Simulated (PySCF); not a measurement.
Two species compared at the same levels of theory.

First species: C6H10Si.
InChI=1S/C6H10Si/c1-3-5-7-6-4-2/h3H,1,5,7H2,2H3

Second species: C₆H₁₀NOPS.
Geometry (GFN2-xTB, Å), atoms numbered from 1 in this order:
```
atom  x, y, z in Å
C1     4.232    0.048   -0.682
O2     3.156   -0.767   -0.296
C3     1.955   -0.143   -0.291
P4     1.613    1.482   -0.711
C5    -0.113    1.297   -0.397
C6    -0.580    0.099    0.048
N7    -1.866   -0.192    0.429
C8    -2.275   -1.576    0.477
C9    -2.895    0.767    0.101
S10    0.635   -1.155    0.213
H11    5.120   -0.580   -0.661
H12    4.074    0.447   -1.691
H13    4.345    0.891    0.009
H14   -0.755    2.146   -0.555
H15   -2.373   -2.018   -0.522
H16   -3.234   -1.645    0.988
H17   -1.541   -2.150    1.041
H18   -3.836    0.433    0.532
H19   -2.643    1.734    0.537
H20   -3.024    0.891   -0.981
```

Levels: PBE0/pcSseg-1 for dipole moment, HOMO energy, LUMO energy and HOMO–LUMO gap; GFN2-xTB for rotational constant A and rotational constant C. Geometries: GFN2-xTB. Each species is one conformer at its optimised geometry, gas phase, non-relativistic unless stated. Electronic properties by PySCF.

Dipoles, sizes and rotational constants follow the conformer. The torsions of the flexible species, by atom-mapped SMILES:
- `[CH2:1]=[CH:2][CH2:3][SiH2:4][C:5]#[C:6][CH3:7]`: C1–C2–C3–Si4 -108°, C2–C3–Si4–C5 -66°
- `[CH3:1][O:2][c:3]1[p:4][cH:5][c:6]([N:7]([CH3:8])[CH3:9])[s:10]1`: C1–O2–C3–P4 1°, C5–C6–N7–C8 161°

```csv
property,column X,column Y
dipole moment,1.40 D,2.07 D
HOMO energy,-7.00 eV,-5.26 eV
LUMO energy,0.19 eV,-0.48 eV
HOMO–LUMO gap,7.19 eV,4.78 eV
rotational constant A,3.630 GHz,2.345 GHz
rotational constant C,0.813 GHz,0.495 GHz
```

Which column belongs to which species?

Column X is the first species and column Y the second. The first has 17 atoms and 60 electrons, the second 20 and 92.

How does each property change from the first species to the second?

dipole moment +0.67 D; HOMO energy +1.74 eV; LUMO energy -0.67 eV; HOMO–LUMO gap -2.41 eV; rotational constant A -1.285 GHz; rotational constant C -0.318 GHz.

On the first: The dipole matches unit charges of opposite sign 0.29 Å apart (1 e·Å = 4.8032 D).

On the second: The dipole equals about 6.9 × 10⁻³⁰ C·m (1 D = 3.33564 × 10⁻³⁰ C·m).

Cost: of two timed runs behind this (PBE0/pcSseg-1 NMR shielding; inputs of 17 to 20 atoms), the shorter took 23 s of wall time and the longer 51 s, on one thread of Arm Neoverse V2 or Intel Xeon 6975P-C. The hosts were shared with other jobs.
